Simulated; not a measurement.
`[F][InH2]` + `N[SiH2]N[SiH2]Cl` → `N[SiH2][NH][InH2]` + `F[SiH2]Cl`  (redistribution)

Gas-phase electronic energies from the program, PBE0-D4/def2-TZVP geometries. CCSD(T)/CBS adds triple-zeta CCSD(T) − MP2 to the extrapolated MP2 energy (def2 sets, frozen cores). This one scheme is used for every species. DFT in def2-TZVPP. B3LYP here is the variant with VWN-RPA as its local correlation; programs differ in this. def2 core potentials past Kr. For In outer-core shells are correlated without core-valence functions, which leaves a few kJ/mol of doubt a bond. Each species was taken in one conformer, which may not be the lowest. Close contacts that the SMILES don't draw, and that count in the energies: In···N 2.39 Å in `N[SiH2][NH][InH2]`.

Q: Is it downhill or uphill in electronic energy at CCSD(T)/CBS, and by how much? (Best estimate.)

A: The calculation gave: Downhill: ΔE = -50.0 kJ/mol.

Q: What do these levels give: PBE-D4, PBE0-D4, ωB97X-V, B2PLYP, PBE, r2SCAN, PBE0, B3LYP, SCS-MP2/def2-TZVPP, HF/def2-QZVPP, SCS-MP2/def2-QZVPP, MP2/CBS(def2)? (An estimate is asked.)

A: the program gave: PBE-D4 -28.2, PBE0-D4 -34.4, ωB97X-V -35.3, B2PLYP -36.5, PBE -27.9, r2SCAN -37.7, PBE0 -34.5, B3LYP -26.6, SCS-MP2/def2-TZVPP -49.2, HF/def2-QZVPP -30.5, SCS-MP2/def2-QZVPP -48.5, MP2/CBS(def2) -53.3 kJ/mol.

Largest T1 diagnostic among the species: 0.016.

From PBE to PBE0 (25 % exact exchange), in def2-TZVPP and without D4, ΔE moves by −6.6 kJ/mol. In def2-TZVPP, CCSD(T) changes the Hartree–Fock value by −18.3 kJ/mol (the triples alone add −2.1 kJ/mol) and MP2 changes it by −21.7 kJ/mol.

Wall-clock times of runs on species here (4 to 12 atoms): PBE-D4/def2-TZVPP single point (4 runs), 0.9 to 4.5 s each; wB97X-V/def2-TZVPP single point (4 runs), 2 to 16 s each; PBE0-D4/def2-TZVP relaxation (4 runs), 6 s to 3 min each; CCSD(T)/def2-TZVPP single point (4 runs), 5.5 s to 13 min each. They ran on 2 to 4 threads of various AMD EPYC and Arm Neoverse processors (where recorded). Some hosts were shared, so the times are rough. The program was a development build.
